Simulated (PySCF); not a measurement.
C6H12BO2 (SMILES CC1(C)O[B]OC1(C)C), doublet, at a GFN2-xTB geometry. Base run: PySCF with HF/STO-3G.

Geometry (Å):
```xyz
21

C      1.4871     1.2054    -0.6162
C      0.7747    -0.0743    -0.1708
C      1.2782    -1.2473    -1.0052
O      1.1464    -0.2941     1.2102
B      0.0939     0.0182     1.9981
O     -1.0281     0.3171     1.3068
C     -0.7873     0.0719    -0.0987
C     -1.5373    -1.2151    -0.4519
C     -1.3680     1.2299    -0.9034
H      2.5586     1.0660    -0.4920
H      1.1846     2.0452     0.0041
H      1.2784     1.4261    -1.6592
H      0.9237    -2.1941    -0.6105
H      2.3650    -1.2574    -0.9770
H      0.9543    -1.1407    -2.0374
H     -2.5926    -1.0726    -0.2303
H     -1.4272    -1.4550    -1.5057
H     -1.1773    -2.0437     0.1525
H     -0.9787     2.1834    -0.5610
H     -1.1422     1.1042    -1.9594
H     -2.4473     1.2414    -0.7735
```
Charge 0, spin multiplicity 2.
Orbitals are unrestricted.
All else is at PySCF's defaults.
Base energy -403.57192 Eh.

The base run was repeated with changes; each row names its change, and settings that it needs were set with it.

| change | ΔE vs base (kcal/mol) | <S^2> | SCF cycles | dipole (D) | outcome |
|---|---|---|---|---|---|
| base | 0.000 | 0.757 | 12 | 1.75 | converged |
| charge = -1; multiplicity = 1 | 149.7 | 0.000 | 9 | - | converged |
| reference = restricted open-shell | 0.81 | 0.750 | 9 | 1.74 | converged |
| charge = 0; multiplicity = 6; reference = restricted open-shell | 371.2 | 8.750 | 20 | 1.52 | converged |
| charge = 2; multiplicity = 2; reference = restricted open-shell | 478.3 | 0.750 | 17 | - | converged |
| charge = 0; multiplicity = 4 | 167.4 | 3.756 | 14 | 4.59 | converged |
| charge = 1; multiplicity = 3 | … | … | 16 | - | converged |
| charge = 2; multiplicity = 2 | - | - | 50 | - | not converged |
| charge = 0; multiplicity = 6 | 488.0 | 8.781 | 20 | 4.67 | converged |
| charge = 1; multiplicity = 1 | … | 0.000 | 12 | - | converged |

Problem. What belongs in the gaps?

Solution. 
- charge = 1; multiplicity = 3, ΔE vs base (kcal/mol): 158.2
- charge = 1; multiplicity = 3, <S^2>: 2.121
- charge = 1; multiplicity = 1, ΔE vs base (kcal/mol): 149.2

Open shells are given as the SCF converged; they aren't shown to be the lowest states, and a large step between rows can be another state.

All states are at the same geometry, so the differences are vertical. Another spin state of an ion may lie lower. Anions depend strongly on diffuse functions, and one that lies above the neutral species isn't bound at this level. A row whose <S^2> is well above S(S+1) is a mixture of spin states.
